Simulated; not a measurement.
Og, configuration [Rn] 5f14 6d10 7s1 7p6 7d1 (a chosen configuration; the ground configuration is not known). Method: Dirac Kohn-Sham, PBEsol, spin-unpolarised, spherical densities, finite nucleus; open shells fill j = l - 1/2 first; Fermi nuclear charge, rms radius 6.14 fm (estimated from 0.836 A^(1/3) + 0.57 fm); computed with a radial shooting solver on a logarithmic mesh with Libxc functionals.

Spin-orbit splittings of the eigenvalues, e(l+1/2) - e(l-1/2), with zeta = 2 splitting/(2l+1) and mean radii in bohr:

shell  occ.  splitting (eV)  zeta (eV)  <r> j=l-1/2  <r> j=l+1/2
2p        6           14770       9844      0.02738      0.04195
3p        6            3604       2403      0.08868       0.1147
3d       10           569.6      227.8      0.09741       0.1042
4p        6            1045      696.9       0.2025       0.2492
4d       10           157.8      63.11       0.2400       0.2519
4f       14           47.22      13.49       0.2306       0.2361
5p        6           311.7      207.8       0.4111       0.4999
5d       10           42.16      16.86       0.5221       0.5468
5f       14           9.801      2.800       0.6061       0.6202
6p        6           74.62      49.75       0.8447        1.054
6d       10           7.073      2.829        1.254        1.332
7p        6           10.33      6.889        2.026        2.747
7d        1          0.1382    0.05528        6.797        7.852

The calculation behind this needed 0.32 s on one thread of Arm Neoverse N1. The host was shared with other jobs.
